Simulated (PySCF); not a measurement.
States of one metal complex from SC-NEVPT2 in the d shell, PySCF, above the ground state:

| 2S+1 | degeneracy | energy / cm⁻¹ | f (electric dipole) |
| --- | --- | --- | --- |
| 4 | 1 | 0 | – |
| 2 | 2 | 11689 | – |
| 2 | 3 | 12146 | – |
| 2 | 3 | 18170 | – |
| 4 | 3 | 19625 | 0 |
| 4 | 3 | 24921 | 0 |
| 2 | 1 | 28968 | – |
| 2 | 3 | 29776 | – |
| 2 | 3 | 30690 | – |
| 2 | 2 | 32014 | – |
| 2 | 3 | 33652 | – |
| 2 | 3 | 37118 | – |

Q: Which of these complexes, all computed at model or optimised geometries, gave the data?
A. [MoBr6]3- (d3, octahedral)
B. [VCl5]3- (d3, square pyramidal)
C. [Co(NCH)4]2+ (d7, tetrahedral)
D. [CoBr3]- (d7, trigonal planar)

A: A. [MoBr6]3- (d3, octahedral) has 4A2g, then 2Eg at 11689, 2T1g at 12146 cm⁻¹ (NEVPT2). The others: [Co(NCH)4]2+ (d7, tetrahedral) has 4A2, then 4T2 at 4563, 4T1 at 7908 cm⁻¹ (NEVPT2); [VCl5]3- (d3, square pyramidal) has 4A1, then 4B2 at 3456, 4B1 at 3910 cm⁻¹ (NEVPT2); [CoBr3]- (d7, trigonal planar) has 4A2', then 4E'' at 632, 4E' at 2447 cm⁻¹ (NEVPT2).

The d shell alone is too small an active space for [MoBr6]3- (an active orbital has only 0.69 squared overlap with the free ion's shell): its levels, fitted parameters, g values and moments show what this model gives and aren't sound predictions.

On [MoBr6]3-: No frequencies were computed for the optimised geometry. Charge-transfer states lie outside this active space and may come lower than some of these levels. NEVPT2 lifts 4T2g from 16880 to 19625 cm⁻¹; on the d shell alone it tends to overshoot states that fill the eg-type orbitals. NEVPT2 on the d shell alone tends to put d–d bands too high for such charged or covalently bound ions.

Cost: 4 timed runs behind this (inputs of 4 to 13 atoms) took 13 s to 2.5 min of wall time each, on one thread of Arm Neoverse V1 or Arm Neoverse V2. The hosts were shared with other jobs, which can slow a run.
